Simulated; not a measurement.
The aim was a calculation of Br₃In, charge -1, doublet, geometry from GFN2-xTB (such geometries of metal compounds can be far from the true shape) (a state made from the parent by changing its charge; the spin is typed, not shown lowest) (all electrons, no relativity) (a gas-phase anion, which may not be bound at this level) with BLYP/STO-3G.

The input:
Input:
```yaml
crystal:
  periodic: [false, false, false]
  atoms:
    - {symbol: In, position_ang: [-0.24213934, 0.26632762, 0.54429888]}
    - {symbol: Br, position_ang: [-1.91918111, -1.62269899, -0.42487162]}
    - {symbol: Br, position_ang: [0.10708824, 2.14779252, -1.36837256]}
    - {symbol: Br, position_ang: [2.15108795, -0.89795219, 1.03122575]}
basis:
  gaussian:
    orbitals: STO-3G
hamiltonian:
  xc: blyp
total_charge: -1
magnetization: {spin_polarized: true, initial_magnetization: 3}
```

The log (banner, timings and long lists left out):

```
Functional definition: BLYP
894 factors; integrals over basis functions are off by at most 2.8e-5 eV
mean field evaluation 1: about -362491.3419 eV, gradient 3.4e1 eV
mean field evaluation 2: about -362470.7002 eV, gradient 5.3e1 eV
mean field evaluation 4: about -362504.1050 eV, gradient 2.6e1 eV
mean field evaluation 8: about -362516.1520 eV, gradient 2.0e0 eV
mean field evaluation 16: about -362516.2112 eV, gradient 1.7e-1 eV
mean field evaluation 32: about -362516.2117 eV, gradient 3.1e-3 eV
mean field evaluation 64: about -362515.5733 eV, gradient 4.4e0 eV
mean field evaluation 96: about -362516.2117 eV, gradient 1.5e-1 eV
mean field evaluation 128: about -362513.8792 eV, gradient 6.9e0 eV
mean field evaluation 160: about -362515.1669 eV, gradient 7.1e-1 eV
mean field evaluation 192: about -362516.1640 eV, gradient 4.0e-1 eV
mean field -362516.21293182 eV, -13322.2251029300 hartree, gradient 2.1e-6 eV, S^2 3.750497; 14 other end points of the search recorded, 0 dependent functions left out
reference -362516.21317450 eV, -13322.2251118481 hartree; 79, 76 occupied and 2, 5 virtual orbitals, 894 factors
Total energy: -362516.21317450 eV, -13322.2251118481 hartree
```

Task: Find the mistake and give the fix.

Result: 3 unpaired electrons were typed, another state of the same parity. The run ends without an error, but with the wrong result: -13322.22511 Eh against -13322.44327 Eh for the correct input (136.9 kcal/mol). Signs: <S^2> 3.75 in place of 0.75. Mend: 1.
```diff
 total_charge: -1
-magnetization: {spin_polarized: true, initial_magnetization: 3}
+magnetization: {spin_polarized: true, initial_magnetization: 1}
```
